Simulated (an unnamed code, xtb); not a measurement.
Species: CdF$_{2}$ (charge 0, singlet). SMILES: [F][Cd][F]

Atoms: Cd1, F2, F3. Bonds: Cd1-F2, Cd1-F3.

Optimised bond lengths (Å) and angles (degrees) at several levels: GFN-FF with xtb; GFN1-xTB with xtb; SVWN5/def2-TZVP with the unnamed code; PBE/def2-TZVP with the unnamed code; r2SCAN/def2-TZVP with the unnamed code; PBE0/def2-TZVP with the unnamed code; wB97X-V/def2-TZVP with the unnamed code.

| coordinate | GFN-FF | GFN1-xTB | SVWN5/def2-TZVP | PBE/def2-TZVP | r2SCAN/def2-TZVP | PBE0/def2-TZVP | wB97X-V/def2-TZVP |
|---|---|---|---|---|---|---|---|
| Cd1-F2 | 1.970 | 1.843 | 1.896 | 1.939 | 1.919 | 1.922 | 1.924 |
| F2-Cd1-F3 | 180.0 | 180.0 | 180.0 | 180.0 | 180.0 | 180.0 | 180.0 |
